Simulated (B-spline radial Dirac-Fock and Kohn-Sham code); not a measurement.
**Compton profile of Ra¹⁰⁺**

System: Ra¹⁰⁺ in the configuration [Xe] 4f14 5d10.

Model: the impulse approximation on Dirac-Fock densities. Program: a radial atomic solver. pz is in atomic units of momentum; subshell profiles are per electron, for a selection of subshells; open shells are spread over both j values by their weights.

```
  pz   J total   J 1s1/2   J 5p1/2   J 5d5/2
   0     6.124   0.00796     0.173     0.161
0.31     6.103   0.00796     0.173     0.161
0.46     6.076   0.00796     0.173     0.161
0.67     6.020   0.00796     0.172     0.161
0.98     5.887   0.00796     0.167     0.160
 1.4     5.592   0.00795     0.153     0.154
 2.1     4.808   0.00795     0.111     0.125
   3     3.672   0.00794    0.0515    0.0666
 4.5     2.591   0.00791    0.0132    0.0125
 6.5     1.893   0.00786    0.0108   0.00591
 9.5     1.108   0.00774   0.00300   0.00313
  14    0.5672   0.00750   0.00110  0.000486
  20    0.2852   0.00706  0.000529  0.000369
  30    0.1135   0.00613  7.03e-05  0.000133
  43   0.04441   0.00481  5.75e-05  2.07e-05
  64   0.01468   0.00296  2.04e-05  1.36e-06
  93  0.005010   0.00143  4.22e-06    < 1e-6
 140  0.001380  0.000472    < 1e-6    < 1e-6
```

J(0) = 6.124. The 5d5/2 subshell gives the largest part, 16 %.

Mean momentum ⟨p⟩ by subshell (a.u.): 1s1/2 102, 2s1/2 36.5, 2p1/2 47.5, 2p3/2 39.2, 3s1/2 18.2, 3p1/2 21.7, 3p3/2 19.2, 3d3/2 23.1, 3d5/2 22.3, 4s1/2 9.64, 4p1/2 10.9, 4p3/2 9.83, 4d3/2 11.0, 4d5/2 10.7, 4f5/2 11.5, 4f7/2 11.4, 5s1/2 4.61, 5p1/2 4.97, 5p3/2 4.53, 5d3/2 4.61, 5d5/2 4.47.

Values without a named source are computed, but for edge energies of neutral atoms, which are taken from tables.
